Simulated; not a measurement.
`F[SiH]1[AlH][SiH2]1` + `FC[SiH2]F` → `FC[SiH]1[AlH][SiH2]1` + `F[SiH2]F` at 700 K and 1 bar (redistribution).

Calculated with an electronic-structure code (gas phase, PBE0-D4/def2-TZVP geometries, no zero-point term in ΔE). CCSD(T)/CBS is the MP2 limit (def2-TZVPP, def2-QZVPP) plus CCSD(T) − MP2 in def2-TZVPP, frozen cores. This one scheme is used for every species. One conformer a species, not always the lowest. Close contacts that the SMILES don't draw, and that count in the energies: H···Al 1.93 Å in `F[SiH]1[AlH][SiH2]1`.

| species | CCSD(T)/CBS energy (Eh) | H − E (kJ/mol) | S (J/(mol·K)) |
| --- | --- | --- | --- |
| `F[SiH]1[AlH][SiH2]1` | -922.36920 | 164.0 | 440.6 |
| `FC[SiH2]F` | -529.16787 | 190.0 | 398.0 |
| `FC[SiH]1[AlH][SiH2]1` | -961.55173 | 254.5 | 526.7 |
| `F[SiH2]F` | -489.99391 | 100.9 | 321.6 |

H − E and S are ideal-gas, rigid-rotor, harmonic terms from PBE0-D4/def2-TZVP, for one conformer and one mirror image of each species. 1 Eh = 2625.50 kJ/mol, R = 8.31446 J/(mol·K).

Task: By hand: ΔE, ΔH, ΔS and ΔG.

Result: ΔE = (-961.55173) + (-489.99391) − (-922.36920) − (-529.16787) = -0.00857 Eh = -22.5 kJ/mol. Δ(H − E) = 254.5 + 100.9 − 164.0 − 190.0 = 1.4, so ΔH = -21.1 kJ/mol. ΔS = 526.7 + 321.6 − 440.6 − 398.0 = 9.7 J/(mol·K). ΔG = -21.1 − 700 × (9.7)/1000 = -27.9 kJ/mol.

Task: By hand: the equilibrium constant, and the temperature at which ΔG would vanish if ΔH and ΔS stayed fixed.

Result: log₁₀ K = −ΔG/(RT ln 10) = 2.1. ΔH and −TΔS have one sign here, so there is no such temperature.

The number of gas molecules stays the same, so ΔS is small and ΔH decides. A doubt of 5 kJ/mol in ΔE shifts log₁₀ K by 0.4 here. Other conformers and mirror images would add mixing entropy, several J/(mol·K) or more a flexible species. Modes under 60 cm⁻¹, often nearly free rotors, make the harmonic entropy too high. These are equilibria of isolated gas molecules and say nothing of rates. Largest T1 diagnostic: 0.016 (customary marks: 0.02 for closed shells, 0.045 for open ones).

ΔS is within the doubt of such terms, so its sign, and with it that verdict, could turn.

Wall times of runs on species here (5 to 11 atoms): PBE0-D4/def2-TZVPP single point (4 runs), 0.6 to 6.5 s each on 2 to 4 threads; CCSD(T)/def2-QZVPP single point, 11 s on 4 threads; MP2/def2-QZVPP single point (3 runs), 18 to 42 s each on 2 to 4 threads; PBE0-D4/def2-TZVP relaxation (4 runs), 2.6 s to 2.4 min each on 2 to 4 threads; CCSD(T)/def2-TZVPP single point (4 runs), 1.7 s to 4.4 min each on 2 to 4 threads; PBE0-D4/def2-TZVP vibrational analysis (4 runs), 4.1 s to 7.6 min each on 2 to 4 threads. They ran on various Arm Neoverse processors (where recorded). Some hosts were shared, and the program was a development build.
